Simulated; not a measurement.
Calculated with an electronic-structure code (gas phase, PBE0-D4/def2-TZVP geometries, no zero-point term in ΔE). CCSD(T)/CBS is the MP2 limit (def2-TZVPP, def2-QZVPP) plus CCSD(T) − MP2 in def2-TZVPP, frozen cores. This one scheme is used for every species. DFT in def2-TZVPP. B3LYP here is the variant with VWN-RPA as its local correlation; programs differ in this. Each species was taken in one conformer, which may not be the lowest.

Consider the ligand exchange at the Si–C bond: `CC[Si](O)(F)F` + `O[SiH](O)O` → `O[SiH](O)O[Si](O)(F)F` + `CC`.

`CC[Si](O)(F)F`:

Cartesian coordinates in Å:
```
C -0.439 -1.502 -0.367
C 0.024 -0.544 0.731
Si 0.103 1.214 0.202
O 1.148 1.372 -1.028
F 0.530 2.158 1.408
F -1.329 1.749 -0.241
H -0.472 -2.530 -0.003
H 0.235 -1.474 -1.226
H -1.439 -1.245 -0.724
H -0.642 -0.598 1.599
H 1.017 -0.826 1.096
H 1.263 2.226 -1.448
```

`O[SiH](O)O`:

Z-matrix (Å, degrees):
```
Si
O 1 1.641
O 1 1.633 2 105.0
O 1 1.630 2 114.4 3 -119.5
H 1 1.476 2 110.6 3 122.9
H 2 0.958 1 117.9 3 -173.6
H 3 0.958 1 116.6 2 25.4
H 4 0.959 1 117.6 2 72.3
```

`O[SiH](O)O[Si](O)(F)F`:

```xyz
12

O    -0.509    2.465    1.180
Si    0.301    1.066    1.053
O     1.492    1.210   -0.052
O    -0.695   -0.159    0.570
Si   -0.768   -1.355   -0.478
O     0.649   -1.403   -1.274
F    -1.963   -1.155   -1.488
F    -1.046   -2.728    0.243
H    -0.709    2.951    0.379
H     0.779    0.745    2.404
H     1.669    0.439   -0.599
H     0.800   -2.075   -1.939
```

`CC`:

Cartesian coordinates in Å:
```
C 0.344 0.653 -0.177
C -0.344 -0.653 0.177
H -0.157 1.506 0.288
H 1.384 0.661 0.159
H 0.346 0.824 -1.256
H 0.157 -1.506 -0.288
H -1.384 -0.661 -0.159
H -0.346 -0.824 1.256
```

| species | B3LYP energy (Eh) |
| --- | --- |
| `CC[Si](O)(F)F` | -644.63358 |
| `O[SiH](O)O` | -517.87082 |
| `O[SiH](O)O[Si](O)(F)F` | -1082.68843 |
| `CC` | -79.86621 |

Work out ΔE.

ΔE = (-1082.68843) + (-79.86621) − (-644.63358) − (-517.87082) = -0.05024 Eh = -131.9 kJ/mol. CCSD(T)/CBS gives -133.1 kJ/mol.

Largest T1 diagnostic among the species: 0.012.

In def2-TZVPP, CCSD(T) changes the Hartree–Fock value by +18.5 kJ/mol (the triples alone add +2.4 kJ/mol) and MP2 changes it by +19.4 kJ/mol. From PBE to PBE0 (25 % exact exchange), in def2-TZVPP and without D4, ΔE moves by −7.7 kJ/mol.

Wall-clock times of runs on species here (8 to 12 atoms): PBE0-D4/def2-TZVPP single point (4 runs), 0.65 to 3.4 s each on 2 to 4 threads, plus one NVIDIA H100 GPU for one of the runs; PBE0-D4/def2-TZVP relaxation (4 runs), 2.7 to 61 s each on 2 to 4 threads, plus one NVIDIA H100 GPU for one of the runs; CCSD(T)/def2-TZVPP single point (4 runs), 6 s to 6 min each on 2 to 4 threads, plus one NVIDIA H100 GPU for one of the runs; CCSD(T)/def2-QZVPP single point, 4.8 min on 2 threads. They ran on AMD EPYC 7R13 or Arm Neoverse V2 (where recorded). Some hosts and some GPUs were shared, and the program was a development build.
